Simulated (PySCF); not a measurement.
## How a change of structure moves an absorption spectrum

Method: TDDFT wB97X-D/def2-SVPD, vertical, gas phase, core orbitals frozen in the response in PySCF 2.14.0, density-fitted response routines. Geometries: GFN2-xTB; one conformer of each isolated species. Triplets are in the Tamm–Dancoff approximation. 'Strongest' means the level of largest summed f among the lowest 8 singlets; it needn't be the same kind of state in each.

Parent: `F[Si](F)(F)[SiH2]P`, with lowest singlet excitation energy 6.44 eV, lowest triplet energy 5.35 eV, mean static polarisability 78.4 au, energy of the strongest computed level 6.44 eV, HOMO–LUMO gap 10.52 eV. Its spectrum: 6.44 eV (f 0.282); 6.73 eV (f 0.001); 6.84 eV (f 0.014); 7.06 eV (f 0.078); 7.64 eV (f 0.002).

Question: Give the shifts from the parent for: H on Si replaced by ethynyl (`C#C[Si@H](P)[Si](F)(F)F`); H on Si replaced by vinyl (`C=C[Si@H](P)[Si](F)(F)F`); H on Si replaced by F (`F[Si@H](P)[Si](F)(F)F`); H on Si replaced by propynyl (`CC#C[Si@H](P)[Si](F)(F)F`); H on Si replaced by CH2SiH3 (`F[Si](F)(F)[Si@@H](P)C[SiH3]`); H on Si replaced by PH2 (`F[Si](F)(F)[SiH](P)P`); H on Si replaced by C2H5 (`CC[Si@H](P)[Si](F)(F)F`).

Answer: 

```tsv
change	SMILES	Δ S1 (eV)	Δ T1 (eV)	Δ α (au)	Δ strongest (eV)	Δ gap (eV)
H on Si replaced by ethynyl	C#C[Si@H](P)[Si](F)(F)F	-0.54	-0.42	+19.7	-0.48	-0.33
H on Si replaced by vinyl	C=C[Si@H](P)[Si](F)(F)F	-0.10	-0.92	+23.0	-0.10	-0.27
H on Si replaced by F	F[Si@H](P)[Si](F)(F)F	-0.44	-0.19	-2.8	+0.52	-0.28
H on Si replaced by propynyl	CC#C[Si@H](P)[Si](F)(F)F	-0.68	-0.47	+35.1	+0.37	-0.45
H on Si replaced by CH2SiH3	F[Si](F)(F)[Si@@H](P)C[SiH3]	-0.01	-0.08	+38.5	-0.01	-0.14
H on Si replaced by PH2	F[Si](F)(F)[SiH](P)P	-0.34	-0.19	+27.3	-0.03	-0.33
H on Si replaced by C2H5	CC[Si@H](P)[Si](F)(F)F	+0.02	-0.01	+23.2	+0.02	-0.03
```

S1 falls most with H on Si replaced by propynyl (-0.68 eV), and none raises it by more than 0.03 eV. S1 is simply the lowest singlet of each species and needn't be the same kind of state throughout. Over these 7 changes the shifts of S1 and of the HOMO–LUMO gap correlate with r = 0.89.

Lowest levels of each derivative:
- `C#C[Si@H](P)[Si](F)(F)F`: 5.90 eV (f 0.001); 5.96 eV (f 0.107); 6.09 eV (f 0.006)
- `C=C[Si@H](P)[Si](F)(F)F`: 6.34 eV (f 0.291); 6.39 eV (f 0.019); 6.55 eV (f 0.006)
- `F[Si@H](P)[Si](F)(F)F`: 6.00 eV (f 0.035); 6.26 eV (f 0.129); 6.96 eV (f 0.137)
- `CC#C[Si@H](P)[Si](F)(F)F`: 5.77 eV (f 0.001); 5.85 eV (f 0.093); 5.94 eV (f 0.007)
- `F[Si](F)(F)[Si@@H](P)C[SiH3]`: 6.43 eV (f 0.291); 6.51 eV (f 0.001); 6.81 eV (f 0.079)
- `F[Si](F)(F)[SiH](P)P`: 6.10 eV (f 0.028); 6.25 eV (f 0.127); 6.41 eV (f 0.175)
- `CC[Si@H](P)[Si](F)(F)F`: 6.46 eV (f 0.264); 6.60 eV (f 0.034); 6.84 eV (f 0.041)

Cost: 8 timed runs behind this (TDDFT wB97X-D/def2-SVPD; inputs of 10 to 16 atoms) needed 45 s to 2.2 min of wall time each (median 89 s), on one thread of Arm Neoverse N1 or Intel Xeon at 2.7 GHz. The hosts were shared, so the times are rough.
